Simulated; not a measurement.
Cost and result up the ladder for AlH2(OEt) (C2H7AlO) (11 atoms). The state is a singlet with charge 0. Geometry: PBE-D4/def2-SVP.

```xyz
11

Al    1.2206   -1.6675    1.0861
H     2.8123   -1.5512    1.0395
H     0.4383   -2.6187    2.1020
O     0.3178   -0.7482   -0.0063
C    -0.4256    0.0646   -0.8567
C    -0.7182    1.4245   -0.2287
H     0.1238    0.2112   -1.8176
H    -1.3881   -0.4379   -1.1169
H    -1.3112    2.0572   -0.9204
H    -1.2943    1.3067    0.7119
H     0.2246    1.9592    0.0071
```

Hardware A = 2 threads of AMD EPYC 7R13 on a shared host; B = 2 threads of AMD EPYC 7R13 on a shared host and a share (18 GiB) of an NVIDIA H100 80GB HBM3. Times are rough, and most runs start from the orbitals of an earlier one. CAM-B3LYP-D4/def2-TZVP serves as the yardstick here, not as an exact answer. Differences are given only for rows in sets of like size (and for xTB, whose basis is part of the method), since another set adds its own error. Binding counts from free atoms at the same level (Al doublet, H doublet, O triplet, C triplet; other spins of the atoms weren't run), without zero-point energy or a counterpoise term.

LC-ωPBE has ω = 0.4 bohr⁻¹. HSE06 is defined as in plane-wave codes, on full-range PBE exchange. Correlated methods freeze 8 core orbitals.

Correlated methods converge slowly with the basis.

```tsv
level	functions	wall time
HF/STO-3G [A]	31	0.16 s
PBE-D4/def2-SVP [A]	95	0.85 s
HF/def2-TZVP [A]	172	1 s
PBE0-D4/def2-SVP [A]	95	1 s
revPBE-D4/def2-TZVP [A]	172	1.5 s
PBE-D4/def2-TZVP [A]	172	1.5 s
LC-ωPBE/def2-TZVP [A]	172	2 s
MP2/def2-TZVP [A]	172	2 s
PBE0-D4/def2-TZVP [A]	172	2 s
CAM-B3LYP-D4/def2-TZVP [A]	172	2.3 s
CCSD(T)/def2-TZVPP [B]	233	2.4 s
r2SCAN-D4/def2-TZVP [A]	172	2.8 s
HSE06-D4/def2-TZVP (with forces) [A]	172	3.2 s
```

Problem. Estimate what each level gives for the binding energy per atom (eV).

Solution. 
| level | binding energy per atom (eV) | difference from CAM-B3LYP-D4/def2-TZVP (eV) |
| --- | --- | --- |
| HF/STO-3G [A] | 3.50 | – |
| PBE-D4/def2-SVP [A] | 3.77 | – |
| HF/def2-TZVP [A] | 2.76 | -0.96 |
| PBE0-D4/def2-SVP [A] | 3.72 | – |
| revPBE-D4/def2-TZVP [A] | 3.66 | -0.07 |
| PBE-D4/def2-TZVP [A] | 3.74 | 0.01 |
| LC-ωPBE/def2-TZVP [A] | 3.69 | -0.03 |
| MP2/def2-TZVP [A] | 3.61 | -0.11 |
| PBE0-D4/def2-TZVP [A] | 3.69 | -0.04 |
| CAM-B3LYP-D4/def2-TZVP [A] | 3.73 | 0.00 |
| CCSD(T)/def2-TZVPP [B] | 3.63 | -0.10 |
| r2SCAN-D4/def2-TZVP [A] | 3.71 | -0.02 |
| HSE06-D4/def2-TZVP (with forces) [A] | 3.69 | -0.04 |
